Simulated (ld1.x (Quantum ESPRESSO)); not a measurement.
## Building the PAW potential for silicon (BLYP, fully relativistic).

ld1.x (Quantum ESPRESSO) 7.5 input, shortened:

```
&input
   title='Si', zed=14., rel=2, dft='BLYP', iswitch=3,
   config='[Ne] 3s2 3p1 3d-2', rel_dist='average'
 /
 &inputp
   pseudotype=3, lpaw=.true., tm=.true., lloc=-1, rcloc=1.35,
   nlcc=.true., new_core_ps=.true., rcore=0.80,
   which_augfun='BESSEL', rmatch_augfun=0.80
 /
6
3S  1  0   2.00   0.00  1.55  1.95  0.0
3S  1  0   0.00   0.90  1.55  1.95  0.0
3P  2  1   1.00   0.00  1.10  1.40  0.0
3P  2  1   0.00  -0.10  1.10  1.40  0.0
3D  3  2  -2.00  -0.10  1.30  1.60  0.0
3D  3  2  -2.00   1.55  1.30  1.60  0.0
 &test
   configts(1)='3s2 3p1'
 /
```

Open shells are filled in proportion to 2j + 1 (rel_dist='average').

All-electron outer shells of the reference configuration (BLYP, scalar-relativistic, ld1.x):

| shell | level (eV) | outermost node (bohr) | outermost maximum (bohr) |
| --- | --- | --- | --- |
| 3s | -18.91 | 0.72 | 1.73 |
| 3p | -11.52 | 0.71 | 2.01 |

(1) Is a potential produced?

Answers

(1) No. ld1.x (Quantum ESPRESSO) 7.5 stopped with "new_paw_hamiltonian: negative rho": the spherical valence density built from the smooth waves and the augmentation charge turned negative at some radius.

Cost: the run behind this lasted 0.12 s of wall time on one thread (processor not recorded).
